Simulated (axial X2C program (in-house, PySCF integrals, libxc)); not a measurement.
Spin–orbit effects down a group: molecules with Na, CCSD(T)

All values come from calculations with an in-house relativistic program for diatomic molecules, spin-free (one-electron X2C) or two-component (2c: spin–orbit coupling with atomic mean-field Coulomb and Gaunt terms, which also bring small scalar terms), in Dyall basis sets with cores contracted in-house; open shells are unrestricted.

Basis sets: Cs dyall-cv3z, Fr dyall-cv3z, K dyall-cv3z, Li dyall-cv3z, Na dyall-cv3z, Rb dyall-cv3z. Frozen shells (counts by l): LiNa Na 1s, Li 1s, 10 electrons correlated; NaK K 2s1p, Na 2s1p, 10 electrons correlated; NaRb Rb 3s2p1d, Na 2s1p, 10 electrons correlated; NaCs Cs 4s3p2d, Na 2s1p, 10 electrons correlated; NaFr Fr 5s4p3d1f, Na 1s, 18 electrons correlated. Coupled cluster in natural virtuals with an MP2 remainder. Where the outer core of a metal is frozen, bonds come out longer and ionisation energies lower. Frozen cores can differ along the series, which adds to the trend.

| molecule | spin-free state | Re (Å) | ωe (cm⁻¹) | De (eV) | 2c state | Re 2c (Å) | ωe 2c (cm⁻¹) | De 2c (eV) |
| --- | --- | --- | --- | --- | --- | --- | --- | --- |
| LiNa | M_S = 0, Λ = 0 | 2.904 | 254.4 | 0.86 | Ω = 0 | 2.904 | 254.3 | 0.86 |
| NaK | M_S = 0, Λ = 0 | 3.554 | 121.3 | 0.63 | Ω = 0 | 3.554 | 121.3 | 0.63 |
| NaRb | M_S = 0, Λ = 0 | 3.703 | 104.7 | 0.60 | Ω = 0 | 3.704 | 104.5 | 0.60 |
| NaCs | ? | ? | ? | ? | ? | ? | ? | ? |
| NaFr | M_S = 0, Λ = 0 | 3.870 | 96.7 | 0.56 | Ω = 0 | 3.854 | 96.4 | 0.56 |

Estimate the 2c Re and ωe of NaCs as the mean of its neighbours in the table.

Re ≈ 3.779 Å, ωe ≈ 100.5 cm⁻¹. The CCSD(T) runs give the row below, so the estimate misses by -0.140 Å and 3.8 cm⁻¹.

| molecule | spin-free state | Re (Å) | ωe (cm⁻¹) | De (eV) | 2c state | Re 2c (Å) | ωe 2c (cm⁻¹) | De 2c (eV) |
| --- | --- | --- | --- | --- | --- | --- | --- | --- |
| NaCs | M_S = 0, Λ = 0 | 3.921 | 96.4 | 0.58 | Ω = 0 | 3.919 | 96.7 | 0.58 |

Each entry is the lowest single determinant of a limited PBE0 search at one distance. De goes to single-determinant-based atoms at the same level (for ions the charge split of lowest energy) and is withheld (n/a) where an atom does not fit its ground term or J level. Main or longest-lived isotopes.

Time and hardware: 10 timed runs behind this (inputs of 2 atoms) needed 15 s to 3.1 min of wall time each (median 21 s), on 1 to 2 threads of various AMD EPYC, Arm Neoverse and Intel Xeon processors. The hosts were shared, so the times are rough.
